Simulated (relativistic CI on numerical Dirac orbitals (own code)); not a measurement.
**The 6d ions of charge 1+**

Calculated at this level of theory: Dirac-Coulomb-Breit CI, orbitals from a KLI potential per configuration, model QED (radiative potential, 1s self-energy scaled to tabulated hydrogen-like ionisation energies), valence Slater integrals scaled by 0.85 (own radial code, finite nucleus).

Each species is treated in one configuration, given outside its closed core, with all valence electrons in the open shell. Radial values are for the open shell of highest l, unscaled and averaged over j; ζ includes the Breit term. Labels give the leading LS character, summed over repeated terms.

```
Ion  Configuration  Its lowest level  LS weight (%)       Next level  E (cm⁻¹)    g_J  g√(J(J+1))  ⟨r⟩ (bohr)  ⟨r²⟩ (bohr²)
Lr⁺            6d²               ³F2             95              ³F3    1854.7  0.682        1.67       2.833         9.618
Rf⁺            6d³             ⁴F3/2             92            ⁴F5/2    1895.7  0.437        0.85       2.594         8.008
Db⁺            6d⁴               ⁵D0             72              ⁵D1    1847.3               0.00       2.411         6.881
Sg⁺            6d⁵             ⁶S5/2             84  J = 5/2 (mixed)     10977  1.926        5.70       2.264         6.042
Bh⁺            6d⁶               ⁵D4             75              ⁵D2    4041.4  1.423        6.37       2.142          5.39
Hs⁺            6d⁷             ⁴F9/2             78  J = 3/2 (mixed)    7568.4  1.281        6.37       2.038         4.865
Mt⁺            6d⁸                 ?              ?                ?         ?      ?           ?           ?             ?
Ds⁺            6d⁹             ²D5/2            100            ²D3/2     16333  1.200        3.55       1.867         4.068
```

(1) Fill in the row of Mt⁺.

NIST ASD lists another ground level for Lr⁺ (1S0), Rf⁺ (2D3/2), Db⁺ (3F2), Sg⁺ (4F3/2), Bh⁺ (0), Hs⁺ (5/2).

With one configuration, terms of near-neutral atoms and ions can be 10 to 25 % off, and close levels can change places.

Answers

(1) Its lowest level ³F4; LS weight (%) 94; Next level J = 2 (mixed); E (cm⁻¹) 5751.7; g_J 1.234; g√(J(J+1)) 5.52; ⟨r⟩ (bohr) 1.947; ⟨r²⟩ (bohr²) 4.432.

Run times: 8 timed runs behind this took 0.17 to 0.18 s of wall time each (median 0.17 s), on one thread (processor not recorded).
